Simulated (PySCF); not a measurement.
## Solvent effects on NMR parameters

Structure with atom numbers: `[CH2:1]=[C:2]([CH3:3])[C:4]#[C:5][c:6]1[n:7][cH:8][cH:9][n:10]1[SiH3:11]`. Each H is labelled by its parent atom. Ha(C1) is cis to C3; Hb(C1) is trans to C3.

GIAO PBE0/pcSseg-1 in PySCF 2.14 on one PBE0-D3(BJ)/def2-SVP conformer, non-relativistic, equivalent nuclei averaged. Solvents enter as an IEF-PCM continuum (cyclohexane with ε = 2.0, acetone with ε = 20.5) around the gas-phase geometry. Shifts are referred to TMS computed in the same medium.

Gas phase, δ in ppm: C6 139.1, C8 138.1, C2 135.3, C1 129.8, C9 128.2, C4 100.6, C5 89.8, C3 25.9, Si11 -49.3, H(C8) 7.27, H(C9) 6.85, Hb(C1) 5.74, Ha(C1) 5.65, H(Si11) 5.06. Dipole moment 3.31 D.

Question: How does each δ change in the continuum?

Answer: 
| atoms | environment | Δδ, cyclohexane | Δδ, acetone |
| --- | --- | --- | --- |
| C6 | substituted aromatic carbon next to a ring nitrogen | +0.5 | +1.0 |
| C8 | aromatic CH next to a ring nitrogen | -0.2 | -0.5 |
| C2 | fully substituted alkene carbon | +0.2 | -0.1 |
| C1 | terminal =CH2 carbon | +1.7 | +5.0 |
| C9 | aromatic CH next to a ring nitrogen | +1.9 | +5.3 |
| C4 | alkyne carbon | +1.1 | +2.9 |
| C5 | alkyne carbon | -0.5 | -1.4 |
| C3 | allylic methyl carbon | +0.2 | +0.4 |
| Si11 | silicon bonded to N, 3 H | +1.0 | +2.4 |
| H(C8) | hydrogen on an aromatic CH next to a ring nitrogen | +0.02 | +0.05 |
| H(C9) | hydrogen on an aromatic CH next to a ring nitrogen | +0.19 | +0.51 |
| Hb(C1) | hydrogen on a terminal =CH2 carbon | +0.11 | +0.33 |
| Ha(C1) | hydrogen on a terminal =CH2 carbon | +0.14 | +0.38 |
| H(Si11) | hydrogen on a silicon bonded to N | +0.02 | +0.06 |

Changes are relative to the gas phase. The dipole moment becomes 3.80 D in cyclohexane, 4.66 D in acetone.

Question: Which of the listed nuclei move most (in ppm), and what does the model miss? (N and O are left out, as their reference compounds move with the solvent too.)

Answer: C9 (aromatic CH next to a ring nitrogen, +5.3 ppm) in acetone. A continuum only polarises the solute; specific hydrogen bonds, the anisotropy of aromatic solvents and changes of geometry or conformer are outside it.

Time and hardware: 3 timed runs behind this (PBE0/pcSseg-1 NMR shielding; inputs of 21 atoms) needed 42 to 49 s of wall time each, on one thread of Arm Neoverse V2. The hosts were shared with other jobs, which can slow a run.
